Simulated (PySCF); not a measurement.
Order these species by their calculated properties.

Species are written as SMILES; each is one conformer at its optimised geometry, gas phase, non-relativistic unless stated; the electronic structure was computed with PySCF and density fitting.

The conformers computed, where there is a choice (atom-mapped SMILES and torsion angles):
- `[CH2:1]=[C:2]([CH3:3])[P@@:4](=[O:5])([OH:6])[CH2:7][SiH3:8]`: C1–C2–P4–O5 3°, C2–P4–C7–Si8 65°, H–O6–P4–C2 -109°
- `[CH:1]#[C:2][C:3]#[C:4][CH2:5][C:6]([F:7])([F:8])[C:9]([F:10])([F:11])[F:12]`: C4–C5–C6–F7 -65°, C5–C6–C9–F10 166°
- `[CH2:1]=[CH:2][CH2:3][C@@H:4]([CH:5]=[CH2:6])[c:7]1[cH:8][c+:9]1[CH3:10]`: C1–C2–C3–C4 107°, C2–C3–C4–C5 -63°, C3–C4–C5–C6 -136°, C3–C4–C7–C8 -44°
- `[CH3:1][CH2:2][P@@H+:3]1[CH2:4][CH2:5][C@@H:6]1[C:7]([F:8])([F:9])[F:10]`: C1–C2–P3–C4 176°, C5–C6–C7–F8 67°
- `[CH3:1][C:2](=[S:3])[SiH2:4][N:5]([SiH3:6])[SiH3:7]`: C1–C2–Si4–N5 47°, C2–Si4–N5–Si6 -145°

The conformers of `ClC(Cl)[C@@H]1C[SiH2]O[Si@@H]1Cl`, `C[Si@@H]1[SiH2][SiH2][Si@H](O)[SiH2]1` and `C[Si@H]1[SiH2]O[SiH2][SiH2][SiH2]1` aren't listed.

Problem. Rank by HOMO energy, highest first (PBE0/pcSseg-1 at GFN2-xTB geometries).
A. `C=CC[C@@H](C=C)c1c[c+]1C`
B. `ClC(Cl)[C@@H]1C[SiH2]O[Si@@H]1Cl`
C. `C=C(C)[P@@](=O)(O)C[SiH3]`
D. `C#CC#CCC(F)(F)C(F)(F)F`

Solution. D (-7.71 eV), C (-7.87 eV), B (-8.57 eV), A (-11.10 eV).

Problem. Rank by smallest rotational constant, highest first (GFN2-xTB).
A. `C#CC#CCC(F)(F)C(F)(F)F`
B. `[C@@H]1(C(F)(F)F)[P@@H+](CC1)CC`
C. `[SiH2](N([SiH3])[SiH3])C(C)=S`
D. `C=C(C)[P@@](=O)(O)C[SiH3]`

Solution. D (1.007 GHz), B (0.750 GHz), C (0.599 GHz), A (0.492 GHz).

Problem. By how much do the two ends of that ranking differ?

Solution. By 0.515 GHz, between `C=C(C)[P@@](=O)(O)C[SiH3]` and `C#CC#CCC(F)(F)C(F)(F)F`.

Problem. Rank by HOMO–LUMO gap, highest first (PBE0/pcSseg-1 at GFN2-xTB geometries).
A. `[Si@H]1([SiH2][Si@H](C)[SiH2][SiH2]1)O`
B. `C[c+]1cc1[C@H](C=C)CC=C`
C. `[SiH2]1[Si@H](C)[SiH2][SiH2][SiH2]O1`
D. `C=C(C)[P@@](=O)(O)C[SiH3]`
E. `ClC(Cl)[C@@H]1C[SiH2]O[Si@@H]1Cl`
F. `CC(=S)[SiH2]N([SiH3])[SiH3]`
G. `C#CC#CCC(C(F)(F)F)(F)F`

Solution. E (8.33 eV), D (7.37 eV), G (6.65 eV), C (6.46 eV), A (5.98 eV), B (5.03 eV), F (3.83 eV).

Timing: 8 timed runs behind this (PBE0/pcSseg-1 NMR shielding; inputs of 15 to 23 atoms) took 34 s to 2.4 min of wall time each (median 45 s), on one thread of Arm Neoverse V1 or Arm Neoverse V2 (where recorded). Some hosts were shared, so the times are rough.
